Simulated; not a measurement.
Results of a calculation; reference values are marked as such.
Q: Isoelectronic series with 77 electrons, all held in the configuration [Xe] 4f14 5d7 6s2, which need not be the ground one along the series. Code: a radial shooting solver on a logarithmic mesh with Libxc functionals. Model: Dirac Kohn-Sham, LDA (Slater exchange, Perdew-Wang correlation), spin-unpolarised, spherical densities, point nucleus; open shells fill j = l - 1/2 first. Total energies (hartree) and orbital eigenvalues (eV):

ion    E (hartree)      6s1/2      5d5/2
Ir     -17847.9834    -6.5469    -6.7436
Pb5+   -20909.9146   -65.0557   -84.0882
Fr10+  -24286.7544  -153.2557  -199.7793
U15+   -27999.5473  -267.6473  -347.4334
Bk20+  -32076.2144  -407.8347  -525.0593
No25+  -36553.7822  -574.4499  -731.7138
Cn35+  -46934.5746  -993.1720  -1230.127
Ts40+  -53017.7596  -1250.684  -1521.214

Estimate the row of Bh30+.

A: E (hartree) -41482.6798; 6s1/2 -768.8483; 5d5/2 -966.8574.

Run times: 9 timed runs behind this needed 0.17 to 0.18 s of wall time each (median 0.18 s), on one thread (processor not recorded).
